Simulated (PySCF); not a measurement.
The multiplicity was assumed; other spin states weren't computed.

B3LYP has the VWN-RPA correlation part, as in Gaussian. 

```xyz
19

Co     0.2701     0.0037     0.2531
Cl     2.5148     0.0020     0.0854
N     -1.7224     0.0056     0.4026
H     -2.2221     0.8230     0.0203
H     -2.2210    -0.8251     0.0485
H     -1.8444     0.0230     1.4351
N      0.3872     1.9694     0.3351
H      1.3761     2.1915     0.1221
H     -0.2163     2.5809    -0.2360
H      0.2457     2.2075     1.3330
N      0.3879    -1.9588     0.3919
H     -0.2128    -2.5868    -0.1641
H      1.3777    -2.1857     0.1886
H      0.2432    -2.1688     1.3957
Cl     0.2464     0.0359     2.5038
N      0.2916    -0.0253    -1.7445
H     -0.1102    -0.8550    -2.2074
H     -0.1056     0.7932    -2.2306
H      1.3143    -0.0305    -1.9325
```

Charge 1, multiplicity 1.

Give the Mulliken and meta-Löwdin atomic charges from B3LYP-D3(BJ)/def2-TZVP // PBE-D3(BJ)/def2-SVP in PySCF.


```
atom  Mulliken (e)  meta-Löwdin (e)
----  ------------  ---------------
Co1           0.11             0.99
Cl2          -0.33            -0.50
N3           -0.50            -0.54
H4            0.27             0.25
H5            0.27             0.25
H6            0.29             0.27
N7           -0.39            -0.53
H8            0.29             0.27
H9            0.26             0.24
H10           0.29             0.27
N11          -0.39            -0.53
H12           0.26             0.24
H13           0.29             0.27
H14           0.29             0.27
Cl15         -0.33            -0.50
N16          -0.50            -0.54
H17           0.27             0.25
H18           0.27             0.25
H19           0.29             0.27
```
